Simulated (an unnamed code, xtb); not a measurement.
One start, two levels: SiF2(CH3)2, start shape: trigonal monopyramidal, C at the apex.

```xyz
11

Si    -0.2173    -1.0149    -0.1201
C      0.3908     0.2741     1.2367
H      0.5575    -0.2435     2.1814
H      1.3211     0.7371     0.9077
H     -0.3688     1.0437     1.3738
C     -0.3211     0.4328    -1.4490
H     -0.0228     1.3735    -0.9862
H      0.3458     0.2106    -2.2820
H     -1.3441     0.5172    -1.8159
F     -1.6244    -1.4014     0.8778
F      1.2832    -1.9290     0.0758
```
Charge 0, spin multiplicity 1.

With GFN2-xTB in xtb the first stationary point (first-order saddle, 78i cm⁻¹; Cs, tetrahedral, probably held by the symmetry of the start) lies 45.8 kcal/mol below the start; after following the imaginary mode down by a further 0.34 kcal/mol, the intended bonds are there, in a shape that is tetrahedral; point group C2v.

**Question.** What does PBE0/def2-TZVP, restricted in the unnamed code give from the same start?

**Answer.** The same connectivity: the first stationary point (first-order saddle, 137i cm⁻¹; Cs, tetrahedral, probably held by the symmetry of the start) lies 69.4 kcal/mol below the start; after following the imaginary mode down by a further 1.10 kcal/mol, the intended bonds are there, in a shape that is tetrahedral; point group C2v.
Distances (Å): Si1–C2 1.845, Si1–C6 1.845, Si1–F10 1.596, Si1–F11 1.596, C2–H3 1.092, C2–H4 1.093, C2–H5 1.093, C6–H7 1.093, C6–H8 1.093, C6–H9 1.092; angles (°): C2–Si1–C6 115.9, C2–Si1–F10 108.7, C2–Si1–F11 108.7, C6–Si1–F10 108.7, C6–Si1–F11 108.7, F10–Si1–F11 105.8, Si1–C2–H3 110.5, Si1–C2–H4 110.9, Si1–C2–H5 110.9, H3–C2–H4 108.1, H3–C2–H5 108.1, H4–C2–H5 108.2, Si1–C6–H7 110.9, Si1–C6–H8 110.9 (the first ones only).  Bonds are judged by distance (1.2 times the sum of covalent radii, 1.32 for bridging hydrogen, 1.5 where pieces are held stiffly; atoms across a flat four-ring of two O, N, S or halogen bridges, and doubly bridged s-block atoms, are not joined).
